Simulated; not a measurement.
Values are calculated unless marked as measured or tabulated.
All-electron atom: Er V in [Xe] 4f9 6s1 (not the ground configuration). Code: a radial shooting solver on a logarithmic mesh with Libxc functionals. Model: scalar-relativistic Kohn-Sham, r2SCAN, spin-polarised, spherical densities, finite nucleus; open shells are filled with parallel spins first (spin-orbit coupling, left out, can overturn this in heavy ions); meta-GGA in the generalised Kohn-Sham scheme; Fermi nuclear charge, rms radius 5.2516 fm.

Radial electron density D(r) = 4 pi r^2 rho(r):

r (bohr),D(r) (e/bohr),spin D(r)
0.001333,8.373,0.000979
0.001792,13.15,0.00152
0.002428,20.43,0.00234
0.003265,30.46,0.00342
0.004389,43.67,0.00474
0.005901,59.40,0.00612
0.007934,75.43,0.00706
0.01067,87.66,0.00683
0.01434,91.69,0.00482
0.01944,86.72,0.00154
0.02613,81.17,0.000283
0.03513,88.39,0.00496
0.04723,109.9,0.0133
0.06351,122.6,0.0126
0.08538,107.5,0.0109
0.1148,92.71,0.108
0.1556,106.7,0.552
0.2092,99.80,1.68
0.2812,59.12,3.87
0.3781,52.34,6.60
0.5083,58.31,7.60
0.6834,36.16,6.07
0.9189,18.25,3.57
1.245,11.19,1.19
1.674,4.829,0.288
2.251,1.411,0.527
3.026,0.4899,0.429
4.069,0.09896,0.0980
5.471,0.005359,0.00536

D(r) has 4 maxima, at r = 0.0140, 0.0630, 0.174, 0.473 bohr, and minima at 0.0268, 0.114, 0.335 bohr, inside which lie 1.92, 11.09, 29.44 electrons.

The run behind this took 0.34 s of wall time on one thread (processor not recorded).
